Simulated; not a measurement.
Kinetic energies: the exact non-interacting value of the Kohn-Sham orbitals and orbital-free approximations, as 100 (|E| - |E exact|)/|E exact|, negative where the magnitude is too small. Species: No [Rn] 5f14 7s2; Sn3+ [Kr] 4d10 5s1; Lu+ [Xe] 4f14 6s2; In+ [Kr] 4d10 5s2. Method: non-relativistic Kohn-Sham, PBE, spin-polarised, spherical densities, point nucleus; computed with a radial shooting solver on a logarithmic mesh with Libxc functionals. Every spin shell is full or empty, so the densities are truly spherical. Functionals are evaluated on that one density, not self-consistently.

functional            No     Sn3+      Lu+      In+
exact (hartree)  32788.6  6020.70  13851.6  5739.59
Thomas-Fermi       -4.26    -5.29    -4.86    -5.32
von Weizsacker    -67.39   -58.42   -63.10   -58.17
TF + vW           +28.35   +36.29   +32.04   +36.52
TF + vW/9          -0.63    -0.67    -0.76    -0.67
LC94               +0.04    +0.08    -0.05    +0.08
APBEK              +0.06    +0.13    -0.01    +0.13
revAPBEK           +0.18    +0.31    +0.13    +0.31
Thakkar            -0.84    -0.56    -0.80    -0.55

Time and hardware: 4 timed runs behind this needed 0.19 to 0.33 s of wall time each, on one thread (processor not recorded).
